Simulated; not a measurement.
Input (HSE06/def2-TZVPD):

Input:
```yaml
crystal:
  periodic: [false, false, false]
  atoms:
    - {symbol: C, position_ang: [1.99228854, -0.09195119, 0.96234920]}
    - {symbol: C, position_ang: [1.20687628, 0.90190802, 0.07780046]}
    - {symbol: C, position_ang: [0.59290912, 0.29688880, -1.14953253]}
    - {symbol: C, position_ang: [-0.59052611, -0.44122386, -1.19928913]}
    - {symbol: C, position_ang: [-1.62455388, -0.69215885, -0.30636901]}
    - {symbol: C, position_ang: [-1.80338762, -0.04881995, 1.03810323]}
    - {symbol: H, position_ang: [2.41902068, 0.39015500, 1.85637337]}
    - {symbol: H, position_ang: [1.33321412, -0.89946778, 1.28829746]}
    - {symbol: H, position_ang: [2.80880695, -0.54655131, 0.39190038]}
    - {symbol: H, position_ang: [0.44778507, 1.37126697, 0.71365969]}
    - {symbol: H, position_ang: [1.89840883, 1.71056566, -0.20469185]}
    - {symbol: H, position_ang: [1.25260245, 0.22428938, -2.01146973]}
    - {symbol: H, position_ang: [-0.74060625, -0.93097859, -2.16595813]}
    - {symbol: H, position_ang: [-2.47478457, -1.25590076, -0.67793171]}
    - {symbol: H, position_ang: [-0.92694938, -0.14834787, 1.69873815]}
    - {symbol: H, position_ang: [-2.01165158, 1.03805621, 0.99895573]}
    - {symbol: H, position_ang: [-2.64748429, -0.50094495, 1.57375317]}
basis:
  gaussian:
    orbitals: def2-TZVPD
hamiltonian:
  xc: {name: HSE06}
total_charge: -1
output: {forces: true}
```

End of the output:

```
0.49 GiB of the device are held for the grids
2.19 GiB of device memory are held for the factors and their scratch space
mean field: 2.48 GiB planned
mean field evaluation 1: about -6383.3293 eV, gradient 6.5e1 eV
mean field evaluation 2: about -6348.1721 eV, gradient 1.2e2 eV
mean field evaluation 4: about -6394.1180 eV, gradient 7.1e0 eV
mean field evaluation 8: about -6394.2686 eV, gradient 3.5e-1 eV
mean field evaluation 16: about -6394.2363 eV, gradient 4.5e-3 eV
mean field -6394.23625586 eV, -234.9838482337 hartree, gradient 1.9e-5 eV, S^2 0.000000; 0 other end points of the search recorded, 0 dependent functions left out
the calculation of the forces begins
reference -6394.23631868 eV, -234.9838505424 hartree; 24, 24 occupied and 297, 297 virtual orbitals, 1605 factors
Total energy: -6394.23631868 eV, -234.9838505424 hartree
Atom 0 at     1.992289    -0.091951     0.962349 Å, force    -0.074995     0.142700    -0.129518 eV/Å
Atom 1 at     1.206876     0.901908     0.077800 Å, force     0.063339    -0.178785    -0.009847 eV/Å
Atom 2 at     0.592909     0.296889    -1.149533 Å, force     0.034950    -0.003672     0.198526 eV/Å
Atom 3 at    -0.590526    -0.441224    -1.199289 Å, force    -0.044216     0.010031     0.068203 eV/Å
Atom 4 at    -1.624554    -0.692159    -0.306369 Å, force     0.068856     0.165137     0.087262 eV/Å
Atom 5 at    -1.803388    -0.048820     1.038103 Å, force    -0.000844    -0.049918    -0.129921 eV/Å
Atom 6 at     2.419021     0.390155     1.856373 Å, force     0.004185     0.019808     0.009511 eV/Å
Atom 7 at     1.333214    -0.899468     1.288297 Å, force    -0.024593    -0.043318     0.015966 eV/Å
Atom 8 at     2.808807    -0.546551     0.391900 Å, force     0.024088    -0.014377    -0.010164 eV/Å
Atom 9 at     0.447785     1.371267     0.713660 Å, force    -0.039096     0.023873     0.023804 eV/Å
Atom 10 at     1.898409     1.710566    -0.204692 Å, force     0.007983     0.011875    -0.013625 eV/Å
Atom 11 at     1.252602     0.224289    -2.011470 Å, force     0.007559     0.008301    -0.060548 eV/Å
Atom 12 at    -0.740606    -0.930979    -2.165958 Å, force    -0.008569    -0.013833    -0.031036 eV/Å
Atom 13 at    -2.474785    -1.255901    -0.677932 Å, force    -0.024540    -0.050898    -0.025708 eV/Å
Atom 14 at    -0.926949    -0.148348     1.698738 Å, force     0.023982    -0.016934     0.019565 eV/Å
Atom 15 at    -2.011652     1.038056     0.998956 Å, force    -0.006176    -0.000822    -0.016971 eV/Å
Atom 16 at    -2.647484    -0.500945     1.573753 Å, force    -0.011914    -0.009168     0.004500 eV/Å
Dipole moment:     0.238812     0.108644     0.376126 e Å
```
